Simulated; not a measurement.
# Nudged elastic band run: C$_{3}$H$_{8}$OSi

input.yaml

```yaml
crystal:
  periodic: [false, false, false]
  atoms:
    - { symbol: C, position_ang: [-0.576819, 1.424383, 0.261463] }
    - { symbol: C, position_ang: [-0.104381, 0.172473, 0.126652] }
    - { symbol: Si, position_ang: [0.935462, -0.617578, 1.48014] }
    - { symbol: C, position_ang: [-0.391135, -0.638409, -1.118521] }
    - { symbol: O, position_ang: [-1.011095, 0.07168, -2.160519] }
    - { symbol: H, position_ang: [-0.382175, 2.025071, 1.155917] }
    - { symbol: H, position_ang: [-1.192626, 1.87989, -0.524209] }
    - { symbol: H, position_ang: [0.342554, -1.924599, 1.904224] }
    - { symbol: H, position_ang: [1.011048, 0.299958, 2.653808] }
    - { symbol: H, position_ang: [2.317457, -0.901632, 0.98005] }
    - { symbol: H, position_ang: [-1.076547, -1.465077, -0.854698] }
    - { symbol: H, position_ang: [0.54806, -1.130498, -1.457173] }
    - { symbol: H, position_ang: [-0.399302, 0.769638, -2.432333] }
basis:
  gaussian: { orbitals: def2-SVP }
hamiltonian:
  xc: r2scan
neb:
  order_check: false
  images: 5
  f_tol: 0.05
  max_iterations: 60
  initial_path: idpp
  final_atoms:
    - { symbol: C, position_ang: [-0.82351372, 1.51403324, 0.59162547] }
    - { symbol: C, position_ang: [-0.23982816, 0.38067987, 0.16824818] }
    - { symbol: Si, position_ang: [1.05279719, -0.52666894, 1.19974158] }
    - { symbol: C, position_ang: [-0.57672732, -0.24757827, -1.15675447] }
    - { symbol: O, position_ang: [0.59622144, -0.85838776, -1.66535453] }
    - { symbol: H, position_ang: [-0.60690289, 1.94267341, 1.57574766] }
    - { symbol: H, position_ang: [-1.54890816, 2.0572086, -0.0296855] }
    - { symbol: H, position_ang: [0.73101786, -1.98432388, 1.28444833] }
    - { symbol: H, position_ang: [1.02399021, 0.05324478, 2.57843374] }
    - { symbol: H, position_ang: [2.43229193, -0.37230082, 0.65455788] }
    - { symbol: H, position_ang: [-0.9870335, 0.50936485, -1.85767747] }
    - { symbol: H, position_ang: [-1.37401716, -1.00344543, -0.9884727] }
    - { symbol: H, position_ang: [0.34111328, -1.49919964, -2.34005717] }
```

Run as:

```bash
$ dft run input.yaml --threads 2 --pin off --max-ram 3072MiB --backend cpu --events-out ev --progress --plain --runs-dir out
```

Output, in part (warnings, iteration lines, the closing report on the highest movable image, with atoms numbered from 0):

```
NEB end point (image 0): max|allowed force component| = 1.281e-2 eV/Å (the criterion of neb.relax_end_points is 1.000e-2)
NEB end point (image 6): max|allowed force component| = 6.273e-3 eV/Å (the criterion of neb.relax_end_points is 1.000e-2)
NEB iter   1: max|band force component| = 7.442e-1 eV/Å  barrier→ = 0.3844 eV  barrier← = 0.3411 eV  Δτ_max = 0.1194 Å  (202 SCF iters)
NEB iter   2: max|band force component| = 5.722e-1 eV/Å  barrier→ = 0.2868 eV  barrier← = 0.2435 eV  Δτ_max = 0.1977 Å  (146 SCF iters)
NEB iter   3: max|band force component| = 3.772e-1 eV/Å  barrier→ = 0.2665 eV  barrier← = 0.2232 eV  CI = image 3  Δτ_max = 0.0944 Å  (148 SCF iters)
NEB iter   4: max|band force component| = 1.504e-1 eV/Å  barrier→ = 0.2522 eV  barrier← = 0.2089 eV  CI = image 3  Δτ_max = 0.0493 Å  (149 SCF iters)
NEB iter   5: max|band force component| = 1.119e-1 eV/Å  barrier→ = 0.2438 eV  barrier← = 0.2005 eV  CI = image 3  Δτ_max = 0.1796 Å  (155 SCF iters)
NEB iter   6: max|band force component| = 1.808e-1 eV/Å  barrier→ = 0.2187 eV  barrier← = 0.1754 eV  CI = image 3  Δτ_max = 0.0901 Å  (150 SCF iters)
NEB iter   7: max|band force component| = 1.863e-1 eV/Å  barrier→ = 0.2046 eV  barrier← = 0.1613 eV  CI = image 3  Δτ_max = 0.0901 Å  (153 SCF iters)
NEB iter   8: max|band force component| = 1.702e-1 eV/Å  barrier→ = 0.1910 eV  barrier← = 0.1477 eV  CI = image 3  Δτ_max = 0.0901 Å  (153 SCF iters)
NEB iter   9: max|band force component| = 1.638e-1 eV/Å  barrier→ = 0.1778 eV  barrier← = 0.1345 eV  CI = image 3  Δτ_max = 0.0900 Å  (152 SCF iters)
NEB iter  10: max|band force component| = 2.082e0 eV/Å  barrier→ = 0.1758 eV  barrier← = 0.1325 eV  CI = image 2  Δτ_max = 0.0457 Å  (151 SCF iters)
NEB iter  11: max|band force component| = 2.157e0 eV/Å  barrier→ = 0.1720 eV  barrier← = 0.1287 eV  CI = image 2  Δτ_max = 0.0904 Å  (156 SCF iters)
NEB iter  12: max|band force component| = 6.852e-1 eV/Å  barrier→ = 0.1904 eV  barrier← = 0.1471 eV  CI = image 3  Δτ_max = 0.1783 Å  (150 SCF iters)
NEB iter  13: max|band force component| = 2.089e0 eV/Å  barrier→ = 0.1703 eV  barrier← = 0.1270 eV  CI = image 2  Δτ_max = 0.1822 Å  (149 SCF iters)
NEB iter  14: max|band force component| = 8.611e-1 eV/Å  barrier→ = 0.1747 eV  barrier← = 0.1314 eV  CI = image 3  Δτ_max = 0.1950 Å  (150 SCF iters)
NEB iter  15: max|band force component| = 1.190e0 eV/Å  barrier→ = 0.1681 eV  barrier← = 0.1248 eV  CI = image 2  Δτ_max = 0.1842 Å  (148 SCF iters)
NEB iter  16: max|band force component| = 3.014e-1 eV/Å  barrier→ = 0.1694 eV  barrier← = 0.1261 eV  CI = image 2  Δτ_max = 0.1571 Å  (151 SCF iters)
NEB iter  17: max|band force component| = 3.946e-1 eV/Å  barrier→ = 0.1696 eV  barrier← = 0.1263 eV  CI = image 2  Δτ_max = 0.0616 Å  (153 SCF iters)
NEB iter  18: max|band force component| = 2.517e-1 eV/Å  barrier→ = 0.1696 eV  barrier← = 0.1263 eV  CI = image 2  Δτ_max = 0.0791 Å  (155 SCF iters)
NEB iter  19: max|band force component| = 1.500e-1 eV/Å  barrier→ = 0.1695 eV  barrier← = 0.1262 eV  CI = image 2  Δτ_max = 0.0304 Å  (139 SCF iters)
NEB iter  20: max|band force component| = 7.556e-2 eV/Å  barrier→ = 0.1695 eV  barrier← = 0.1262 eV  CI = image 2  Δτ_max = 0.0809 Å  (149 SCF iters)
NEB iter  21: max|band force component| = 1.208e-1 eV/Å  barrier→ = 0.1696 eV  barrier← = 0.1263 eV  CI = image 2  Δτ_max = 0.0405 Å  (149 SCF iters)
NEB iter  22: max|band force component| = 3.547e-2 eV/Å  barrier→ = 0.1696 eV  barrier← = 0.1263 eV  CI = image 2  Δτ_max = 0.0000 Å  (282 SCF iters)
Total energy: -13154.62024763 eV, -483.4233775787 hartree
Atom 0 at    -1.045933     1.222919     0.469118 Å, force     0.000221     0.000583    -0.002249 eV/Å
Atom 1 at    -0.302232     0.140521     0.178206 Å, force    -0.000332    -0.000993     0.002164 eV/Å
Atom 2 at     1.134808    -0.379392     1.269233 Å, force    -0.000800     0.000152    -0.001171 eV/Å
Atom 3 at    -0.568572    -0.643524    -1.100509 Å, force     0.004027     0.002638    -0.000996 eV/Å
Atom 4 at    -0.120685     0.038265    -2.255450 Å, force    -0.002358     0.002310     0.002291 eV/Å
Atom 5 at    -0.853844     1.848926     1.347808 Å, force     0.000086    -0.000571     0.000283 eV/Å
Atom 6 at    -1.878825     1.529644    -0.178723 Å, force     0.000272     0.000218     0.000248 eV/Å
Atom 7 at     0.905828    -1.746260     1.832574 Å, force    -0.000152    -0.000043     0.000201 eV/Å
Atom 8 at     1.323383     0.594650     2.384105 Å, force     0.000027     0.000165     0.000282 eV/Å
Atom 9 at     2.390871    -0.449453     0.453889 Å, force    -0.000237    -0.000216     0.000141 eV/Å
Atom 10 at    -1.654685    -0.782502    -1.232262 Å, force    -0.000718    -0.001706    -0.000612 eV/Å
Atom 11 at    -0.122899    -1.659044    -1.030796 Å, force     0.000797     0.000796    -0.000118 eV/Å
Atom 12 at     0.813285     0.250549    -2.122392 Å, force    -0.000833    -0.003334    -0.000463 eV/Å
Dipole moment:     0.061674     0.031360     0.171062 e Å
```

The forces met the threshold. A vibrational analysis at the climbing image gives one clearly imaginary mode, 82i cm⁻¹: a first-order saddle point.

Final band (atoms are numbered from 1 in the order of the input):

| image | path coordinate (Å) | energy (kJ/mol) | dihedral Si3–C2–C4–O5 (°) |
| --- | --- | --- | --- |
| 0 | 0.00 | 0.0 | -172 |
| 1 | 1.34 | 8.9 | -137 |
| 2 | 2.67 | 16.4 | -103 |
| 3 | 3.57 | 14.4 | -82 |
| 4 | 4.46 | 12.5 | -63 |
| 5 | 5.36 | 10.9 | -52 |
| 6 | 6.25 | 4.2 | -34 |

Run time: 3 min on 2 threads of AMD EPYC 9R45 (Zen 5) (shared host), peak memory 0.19 GiB.
